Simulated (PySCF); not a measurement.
C3H12AlAs (SMILES [AsH3].[CH3][Al]([CH3])[CH3]), singlet, at the geometry of the source list, atoms displaced at random by about 0.03 Å a coordinate; DF-HF/STO-3G, gradient (PySCF).

The PySCF input:
```python
from pyscf import gto, scf

mol = gto.M(
    atom='''
Al   -0.58116831    0.40105816    0.53222130
C     0.15553195    2.21896284   -0.14136808
H     0.93859912    2.13557060   -0.82348305
H     0.53931426    2.80177178    0.65944213
H    -0.60719698    2.69444375   -0.59276420
C     0.23548433   -0.46065850    2.09510614
H     0.63964907    0.21254166    2.83938262
H     1.09907189   -1.11151040    1.87900369
H    -0.48730809   -1.11789230    2.70490938
C    -2.03606671   -0.40475296   -0.39250327
H    -2.85373578    0.27766048   -0.71364157
H    -2.50740400   -1.21743461    0.14234437
H    -1.82699803   -0.94112561   -1.33195888
As    1.46201030   -0.99632984   -1.31847145
H     2.05105133   -0.47586249   -2.51997273
H     1.08921601   -2.27443249   -2.06865043
H     2.75702063   -1.70621264   -1.02942645
''',
    basis='sto-3g',
    verbose=3,
)

mf = scf.RHF(mol)
mf = mf.density_fit(auxbasis='def2-universal-jkfit')
mf.kernel()
g = mf.nuc_grad_method()
grad = g.kernel()
```

Predict the main parts of the log of this PySCF run.


```
converged SCF energy = -2567.52183557137
--------------- DFRHF gradients ---------------
         x                y                z
0 Al    -0.0564789640    -0.0298664949     0.0188028552
1 C    -0.0018021909     0.1005305341    -0.0733633324
2 H    -0.0263994424     0.0097417956     0.0275867267
3 H     0.0002338543    -0.0133089471    -0.0146773433
4 H     0.0590796404    -0.0476332854     0.0354375503
5 C     0.0260600308     0.0301461576    -0.0244440751
6 H     0.0031007998    -0.0113883603     0.0020684073
7 H     0.0163282241    -0.0067753546     0.0069350000
8 H    -0.0277635848    -0.0270313463     0.0320824039
9 C     0.0330014120     0.0108484983     0.0335308559
10 H    -0.0173091124     0.0088273301    -0.0165434823
11 H     0.0049200734    -0.0065163078    -0.0161200337
12 H    -0.0168359871    -0.0166555666    -0.0091723259
13 As    -0.0227617343     0.0634945172     0.0191214084
14 H     0.0013786366    -0.0154299233     0.0080787438
15 H     0.0078819224    -0.0296590437    -0.0176635719
16 H     0.0173664222    -0.0193242030    -0.0116597868
----------------------------------------------
```
